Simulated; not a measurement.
A CCSD(T) single point on CH8BNSi (`BN[SiH2]C`).

```yaml
crystal:
  periodic: [false, false, false]
  atoms:
    - {symbol: B, position_ang: [0.040197, -0.357235, 2.177726]}
    - {symbol: N, position_ang: [0.646581, -0.397853, 0.919301]}
    - {symbol: Si, position_ang: [0.345571, 0.680703, -0.425101]}
    - {symbol: C, position_ang: [-0.624990, -0.156373, -1.778540]}
    - {symbol: H, position_ang: [0.329617, -1.174904, 3.004921]}
    - {symbol: H, position_ang: [-0.765375, 0.500175, 2.406340]}
    - {symbol: H, position_ang: [1.320917, -1.135617, 0.766559]}
    - {symbol: H, position_ang: [1.658078, 1.126536, -0.970057]}
    - {symbol: H, position_ang: [-0.393213, 1.845386, 0.118751]}
    - {symbol: H, position_ang: [-0.784013, 0.528455, -2.615854]}
    - {symbol: H, position_ang: [-0.095331, -1.033505, -2.158947]}
    - {symbol: H, position_ang: [-1.601238, -0.480967, -1.411098]}
basis:
  gaussian: {orbitals: cc-pV(D+d)Z}
correlation: {method: ccsd_t}
```

```sh
$ dft run in.yaml --threads 2 --pin off --events-out ev --progress --plain --max-ram 32768MiB --backend cpu
```

The program prints (abridged):

```
Functional definition: HF
  name "HF"
  cite "Fock, Z. Phys. 61, 126 (1930) doi:10.1007/BF01340294"
  parent pbe
  exchange = exact_x
  correlation = 0
998 factors; integrals over basis functions are off by at most 1.2e-3 eV
mean field evaluation 1: about -11171.7915 eV, gradient 3.3e1 eV
mean field evaluation 2: about -11171.8841 eV, gradient 3.3e1 eV
mean field evaluation 4: about -11174.7985 eV, gradient 3.7e0 eV
mean field evaluation 8: about -11174.8452 eV, gradient 1.1e-4 eV
mean field -11174.84519717 eV, -410.6679864138 hartree, gradient 4.0e-6 eV, S^2 0.000000; 0 other end points of the search recorded, 0 dependent functions left out
8 core orbitals not correlated: weight in the atoms' cores, before any rotation towards them, 1.000 or more for the frozen orbitals, at most 0.000 for the correlated occupied ones
reference -11174.84519717 eV, -410.6679864138 hartree; 12, 12 occupied and 85, 85 virtual orbitals, 998 factors
second order -13.73279645 eV of doubles, -0.00000000 eV of singles
cycle   1  -14.80433516 eV  change    -1.1e0 eV  update   8.8e-2
cycle   2  -15.26189334 eV  change   -4.6e-1 eV  update   2.6e-2
cycle   3  -15.33365314 eV  change   -7.2e-2 eV  update   1.2e-2
cycle   4  -15.32927113 eV  change    4.4e-3 eV  update   4.1e-3
cycle   5  -15.32938159 eV  change   -1.1e-4 eV  update   1.5e-3
cycle   6  -15.32911554 eV  change    2.7e-4 eV  update   4.6e-4
cycle   7  -15.32903411 eV  change    8.1e-5 eV  update   1.4e-4
cycle   8  -15.32904793 eV  change   -1.4e-5 eV  update   4.5e-5
cycle   9  -15.32904295 eV  change    5.0e-6 eV  update   1.1e-5
perturbative correction -0.41465413 eV, -0.0152382583 hartree
Total energy: -11190.58889424 eV, -411.2465566099 hartree
```

Hardware: 2 threads of a server CPU on a shared host. Wall time 7 s, peak host memory 0.49 GiB.

The correlation energy is -15.744 eV, 2.6 % of it from (T); the T1 diagnostic reads 0.0121.

Hardware used for the timed runs behind this: 2 threads (processor not recorded), plus one NVIDIA H100 GPU for one of the runs. Some GPUs were shared with other jobs. The program was a development build.
